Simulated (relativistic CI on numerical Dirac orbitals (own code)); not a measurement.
Calculated levels, Lr²³⁺

These numbers are calculated, not measured: Dirac-Coulomb-Breit CI, orbitals from a KLI potential per configuration, model QED, unscaled Slater integrals (own radial code, finite nucleus).

Configuration list (outside the closed core [Xe] 4f14): 5d10 5f 6s, 5d10 5f2, 5d10 6s2, 5d10 5f 6p, 5d10 6s 6p, 5d10 5f 6d, 5d10 6p2, 5d10 6s 5g, 5d9 5f2 6s, 5d10 6s 6d, 5d10 5f 6f, 5d10 6p 6d, 5d9 5f 6s2, 5d10 5g 6p, 5d10 5f 5g, 5d10 5f 6g, 5d10 6s 7s, 5d9 5f 6s 5g, 5d10 6s 6f, 5d10 6p 6f, 5d10 5f 7s, 5d10 6d2, 5d10 6s 7p, 5d9 5f 6s 6p, 5d10 5g 6d, 5d10 5f 7p, 5d10 5g2, 5d10 6p 6g. Double excitations out of closed p, d and f shells are left out; levels of such configurations are missing from the list, as are those of other unlisted configurations, and high levels can miss mixing partners.

```tsv
No.	Configuration	Term	J	E (cm⁻¹)	%	Next component (%)	jj configuration (%)
1	5d10 6s2	1S	0	0	98	1 5d9 5f 6s 6p 1S	closed (98)
2	5d10 5f 6s	3F°	2	68598	100		5f5/2 6s (100)
3	5d10 5f 6s	3F°	3	72887	73	26 1F°	5f5/2 6s (97)
4	5d10 5f 6s	3F°	4	103159	100		5f7/2 6s (100)
5	5d10 5f 6s	1F°	3	112726	73	26 3F°	5f7/2 6s (97)
6	5d10 5f2	3H	4	142770	83	16 1G	5f5/2^2 (99)
7	5d10 5f2	3F	2	155581	77	21 1D	5f5/2^2 (94)
8	5d10 5f2	3H	5	175231	100		5f5/2 5f7/2 (100)
9	5d10 5f2	1G	4	182262	45	40 3F	5f5/2 5f7/2 (99)
10	5d10 5f2	3F	3	182942	100		5f5/2 5f7/2 (100)
11	5d10 5f2	3P	0	192028	83	17 1S	5f5/2^2 (91)
12	5d10 5f2	3H	6	197241	72	28 1I	5f5/2 5f7/2 (66)
13	5d10 5f2	3P	2	202901	45	37 1D	5f5/2 5f7/2 (91)
14	5d10 5f2	3P	1	212232	100		5f5/2 5f7/2 (100)
15	5d10 5f2	3F	4	218060	59	39 1G	5f7/2^2 (100)
16	5d10 5f2	1I	6	224189	72	28 3H	5f7/2^2 (66)
17	5d10 5f2	3P	2	240337	53	42 1D	5f7/2^2 (96)
18	5d10 5f2	1S	0	282836	82	17 3P	5f7/2^2 (91)
19	5d10 6s 6p	3P°	0	292779	100		6s 6p1/2 (100)
20	5d10 6s 6p	3P°	1	314673	74	26 1P°	6s 6p1/2 (99)
21	5d10 5f 6p	3G	3	375864	71	20 1F	5f5/2 6p1/2 (99)
22	5d10 5f 6p	3F	2	387089	48	30 1D	5f5/2 6p1/2 (99)
23	5d10 5f 6p	3D	3	415695	51	32 3F	5f7/2 6p1/2 (99)
24	5d10 5f 6p	3G	4	420514	42	30 1G	5f7/2 6p1/2 (99)
25	5d10 6p2	3P	0	634937	69	29 1S	6p1/2^2 (98)
26	5d10 6s 6p	3P°	2	657961	100		6s 6p3/2 (100)
27	5d10 6s 6p	1P°	1	697026	72	26 3P°	6s 6p3/2 (98)
28	5d10 5f 6p	3F	3	725757	44	28 1F	5f5/2 6p3/2 (99)
29	5d10 5f 6p	3F	2	735263	47	40 3D	5f5/2 6p3/2 (99)
30	5d10 5f 6p	3G	4	740212	57	24 1G	5f5/2 6p3/2 (91)
```

Energies count from the lowest computed level; ° marks odd parity. Filled j subshells are mostly left out of the jj labels.

The mean weight of the leading LS term, summed over parents, in these 30 levels is 73 %, and that of the leading jj configuration (from the same eigenvectors) 95 %, so jj coupling describes them better and the LS labels are nominal.

At this charge transitions that keep the count of f electrons are usually good to a few per cent. Terms inside the open d or f shell come out 10 to 20 % too wide with unscaled integrals. Levels that differ in their count of f electrons can be misplaced by several ten thousand cm⁻¹, since the correlation energy of f electrons is missing or only estimated; rates across such gaps can be off by orders of magnitude. The computed lowest level isn't the tabulated ground level, which NIST ASD gives as 5f 6s °; for such ions that label comes from theory and may be the wrong one.

LS names give the leading component of a level, which can be under half, so a name can repeat, a term be missing and a line seem to break the LS rules.

Time and hardware: the run behind this took 5.6 s of wall time on one thread of Intel Xeon Platinum 8375C (Ice Lake). The host was shared with other jobs, which can slow a run.
